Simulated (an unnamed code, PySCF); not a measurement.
Gas-phase reaction R1 + R2 → P1, each structure at its B3LYP-D3(BJ)/def2-TZVP stationary point, reached from a drawn start (curvature not checked).
R1, H2O (SMILES O) (charge 0, multiplicity 1, Z-matrix in Å and degrees):
```
O
H 1 0.9627
H 1 0.9627 2 105.24
```
P1, BGeH7O2 (SMILES B[O][GeH3].O) (charge 0, multiplicity 1):
```xyz
11

O      0.515     0.208     0.139
Ge    -1.213     0.188     0.731
H     -1.523    -1.270     1.068
H     -2.052     0.730    -0.429
H     -1.255     1.107     1.962
B      1.549     0.887     0.666
H      1.400     1.581     1.633
H      2.616     0.775     0.136
O     -0.230    -1.692    -1.828
H      0.355    -1.100    -1.332
H     -0.161    -1.415    -2.747
```
R2: BGeH5O (SMILES B[O][GeH3]), charge 0, multiplicity 1.

P less R. No zero-point or thermal terms; no spin–orbit coupling. One arrangement of each flexible species, with no search for the lowest. No counterpoise correction.

Programs: unnamed code; PySCF for the D3/D4 terms. No computed number here is a measurement.

One of these levels gives -15.9 kJ/mol for the reaction energy. Which one is it?
A) B3LYP/def2-TZVPPD
B) B3LYP-D3(BJ)/def2-TZVPPD
C) revPBE-D4/def2-TZVPPD

A, B3LYP/def2-TZVPPD. The others give -20.0 (revPBE-D4/def2-TZVPPD), -23.2 (B3LYP-D3(BJ)/def2-TZVPPD)
